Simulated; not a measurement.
Values are calculated unless marked as measured or tabulated.
Species: Bk73+. Configuration: [Ar] 3d6.

Level of theory: scalar-relativistic Kohn-Sham, PBE, spin-polarised, spherical densities, finite nucleus; open shells are filled with parallel spins first (spin-orbit coupling, left out, can overturn this in heavy ions); Fermi nuclear charge, rms radius 5.82 fm (estimated from 0.836 A^(1/3) + 0.57 fm) (a radial shooting solver on a logarithmic mesh with Libxc functionals).

Energy parts (Ry):
| part | energy |
|---|---|
| total | -52561.0787 |
| kinetic | 65204.7733 |
| electron-nucleus | -123365.6255 |
| Hartree | 6211.9158 |
| exchange-correlation | -612.1422 |

Orbitals (lengths in bohr, moments of r in powers of bohr):
orbital  occ.  eigenvalue (Ry)  <1/r>      <r>
1s up       1        -10120.82  135.3  0.01260
1s down     1        -10120.80  135.3  0.01260
2s up       1        -2258.599  32.06  0.05264
2s down     1        -2256.847  32.08  0.05261
2p up       3        -1916.195  25.97  0.04973
2p down     3        -1914.650  25.99  0.04968
3s up       1        -847.3948  12.21   0.1320
3s down     1        -845.0897  12.19   0.1321
3p up       3        -751.0424  10.52   0.1356
3p down     3        -748.8372  10.50   0.1358
3d up       5        -682.2497  9.697   0.1222
3d down     1        -679.4832  9.684   0.1224

The highest occupied level is 3d down at -9244.8 eV. Spin moment in Bohr magnetons: 4. The spin density at the nucleus is -394 e/bohr^3 (1s -52, 2s -1020, 3s 679). For comparison, the ionisation energy in NIST's Atomic Spectra Database is 9240 eV (theoretical). In exact Kohn-Sham theory the highest level is minus the ionisation energy, but local and semilocal functionals leave it too shallow, through self-interaction and a potential that decays too fast; potentials with the right tail come closer. The electron density at the nucleus is 1.047e+07 e/bohr^3 (large components only).

The calculation behind this took 2.9 s of wall time on one thread (processor not recorded).
